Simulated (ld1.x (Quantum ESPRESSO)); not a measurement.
## Logarithmic derivatives: cerium, TM

cerium (Ce), norm-conserving Troullier–Martins (Kleinman–Bylander form), made with ld1.x (Quantum ESPRESSO) 7.5 (PBE, scalar-relativistic). Core [Kr] 4d10, reference 4f1 5s2 5p6 5d1 6s1 6p0 (charge +1). Waves: 5s (bound): rc 2.20 bohr; 5p (bound): rc 2.15 bohr; 5d (bound): rc 2.95 bohr; 4f (bound): rc 1.15 bohr. Local part: all-electron potential smoothed inside 2.50 bohr (lloc = -1). Core correction: a·sin(br)/r model core inside 0.60 bohr.

Occupied shells without a wave of their own: 6s. They enter only through the test configuration that unscreens the potential, and ld1.x also counts them in the model core charge.

The phase is arctan(r·u′/u) with u = r·R(r), unwrapped; energies in Ry, scanned from -5 to 5 Ry. A pole is an energy at which the radial function vanishes at the test radius. The pseudo phase is shifted by a multiple of π to meet the all-electron one at the reference energy, and phase errors are pseudo minus all-electron; the curves can meet again beyond the range given. Levels narrower than the energy grid can be missing from the lists of poles.

```json
{"channel": "s", "radius (bohr)": "3.19", "reference energy (Ry)": "-3.42", "poles, all-electron": "-3.37, 1.78", "poles, pseudo": "-3.37, 2.00", "unbroken range about the reference energy with phases within 0.05 rad": "below -0.8", "phase error 1 Ry above the reference energy (rad)": "+0.001"}
{"channel": "p", "radius (bohr)": "3.19", "reference energy (Ry)": "-2.14", "poles, all-electron": "-1.99, 2.89", "poles, pseudo": "-1.99, 3.19", "unbroken range about the reference energy with phases within 0.05 rad": "below 0.0", "phase error 1 Ry above the reference energy (rad)": "+0.003"}
{"channel": "d", "radius (bohr)": "3.19", "reference energy (Ry)": "-0.63", "poles, all-electron": "-0.01, 4.87", "poles, pseudo": "-0.01, 4.60", "unbroken range about the reference energy with phases within 0.05 rad": "below 1.7", "phase error 1 Ry above the reference energy (rad)": "-0.002"}
{"channel": "f", "radius (bohr)": "3.19", "reference energy (Ry)": "-0.83", "poles, all-electron": "-0.79, 2.42", "poles, pseudo": "-0.79, 2.82", "unbroken range about the reference energy with phases within 0.05 rad": "below 0.3", "phase error 1 Ry above the reference energy (rad)": "+0.027"}
```

ld1.x takes every shell without a wave as core, so the model core holds the 6s electrons as well and exchange and correlation see them twice. This cancels in the reference configuration, but the file is broken for other ones, and its errors say nothing about a proper core correction.

Phases in the s channel:

```csv
E (Ry),all-electron,pseudo
-5.00,1.402,1.402
-4.48,1.384,1.384
-3.96,1.349,1.349
-3.44,-1.085,-1.084
-2.92,-1.757,-1.756
-2.40,-1.810,-1.809
-1.88,-1.874,-1.871
-1.36,-1.987,-1.977
-0.84,-2.277,-2.236
-0.32,-3.374,-3.185
0.20,-4.299,-4.222
0.72,-4.543,-4.508
1.24,-4.647,-4.623
1.76,-4.710,-4.689
2.28,-4.759,-4.737
2.80,-4.805,-4.780
3.32,-4.860,-4.828
3.84,-4.945,-4.896
4.36,-5.128,-5.038
4.88,-5.847,-5.710
```

The calculation behind this needed 2.3 s on one thread (processor not recorded).
